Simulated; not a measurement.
**Two structures, one formula**

Two relaxed structures of CH₄BOSi (charge +1), singlet (PBE0-D4/def2-TZVP; forces vanish, vibrations not checked).

A:

```
8
angstrom
B -0.9575 1.0333 0.1332
O -0.0359 0.0197 0.4627
Si 0.9161 -1.0598 1.5287
C 0.8367 -0.8935 -0.3377
H -1.1097 1.2463 -1.0214
H -1.4675 1.5478 1.0697
H 1.5820 -0.3270 -0.8910
H 0.2358 -1.5668 -0.9443
```

B:

B1  (-1.370, 1.550, 0.264)
O2  (0.235, -1.333, 0.718)
Si3  (-0.015, 0.068, -0.033)
C4  (1.235, -1.189, -0.387)
H5  (-2.387, 1.453, -0.339)
H6  (-1.040, 2.415, 1.006)
H7  (2.254, -1.065, -0.032)
H8  (1.087, -1.898, -1.197)
(Å)

Computed with an electronic-structure code (basis: def2-TZVPP); correlated methods freeze the cores. B3LYP uses VWN-RPA correlation.

**Question.** Which structure is lower at CCSD(T), and by how much? (An estimate is asked for; the value comes from the calculation.)

**Answer.** By the calculation: A, by 36.59 kcal/mol (electronic energy, against the other). By their contacts, A is CH₄BOSi ([BH2][O]1[CH2][Si]1), total charge +1 and B is CH₄BOSi ([BH2][Si]1[CH2][O]1), total charge +1.

All methods give the same order:

```json
{"method": "PBE-D4", "E(B) − E(A) (kcal/mol)": "29.68"}
{"method": "r2SCAN-D4", "E(B) − E(A) (kcal/mol)": "29.49"}
{"method": "PBE0-D4", "E(B) − E(A) (kcal/mol)": "33.09"}
{"method": "B3LYP-D4", "E(B) − E(A) (kcal/mol)": "36.50"}
{"method": "wB97M-V", "E(B) − E(A) (kcal/mol)": "39.64"}
{"method": "HF", "E(B) − E(A) (kcal/mol)": "42.83"}
{"method": "MP2", "E(B) − E(A) (kcal/mol)": "35.52"}
{"method": "CCSD", "E(B) − E(A) (kcal/mol)": "38.56"}
{"method": "CCSD(T)", "E(B) − E(A) (kcal/mol)": "36.59"}
```

The T1 diagnostic stays at or below 0.020.

Labels in which every atom is bracketed show which atoms are joined, not bond orders.

For scale, one of the runs: CCSD(T)/def2-TZVPP, 191 basis functions, launched by `dft run in.yaml --threads 2 --pin off --events-out ev --progress --plain --max-ram 4352MiB`. Time: 33 s of wall clock on 2 CPU threads of an Arm Neoverse V2; the host was shared. Peak host memory: 2 GiB.
